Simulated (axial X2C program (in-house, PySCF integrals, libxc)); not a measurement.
**TsF with a deliberately poor setting**

Computed with an in-house relativistic program for diatomic molecules.

The run was started with this input:
```json
{"zs": [117, 9], "q": 0, "bas": ["dyall-v2z", "dyall-v2z"], "levels": ["PBE0", "HF", "PBE", "PW91"], "cc": false, "r0": 2.29, "npts": 10, "nst": 2, "ntry": 6, "opt": {"nrad": 20, "nth": 10}}
```
```bash
python so2c.py task.json out
```

Keys: zs atomic numbers; q charge; bas basis sets; levels methods; cc coupled cluster on or off; r0 starting distance in Å; npts points on the curve; nst determinants followed; ntry starts of the search; nrad radial grid points; nth angular grid points. HF also brings MP2.

One numerical setting was spoiled on purpose. Which, and what came out?

Integration grid too coarse. The grid acts on the functional rows and the state search only. States: spin-free M_S = 0, Λ = 0; 2c Ω = 0. The apparent results, which are not to be taken for properties of TsF:

```csv
Hamiltonian,level,points converged,Re (Å),ωe (cm⁻¹),De (eV),curve-fit residual (μEh)
spin-free,PBE0,10 of 10,2.224,727,2.73,7.6
spin-free,HF,10 of 10,2.113,570,0.46,0.0043
spin-free,MP2,10 of 10,2.145,529,2.43,0.09
spin-free,PBE,10 of 10,2.245,794,3.39,9.8
spin-free,PW91,10 of 10,2.244,795,3.43,11
2c,PBE0,10 of 10,2.278,743,3.20,7.6
2c,HF,10 of 10,2.262,454,1.05,0.036
2c,MP2,10 of 10,2.261,452,2.74,0.062
2c,PBE,10 of 10,2.286,800,3.80,10
2c,PW91,10 of 10,2.286,802,3.84,10
```

Run times: 11 timed runs behind this (inputs of 2 atoms) needed 0.65 to 12 s of wall time each (median 1.5 s), on one thread of Intel Xeon at 2.3 GHz. The hosts were shared, so the times are rough.
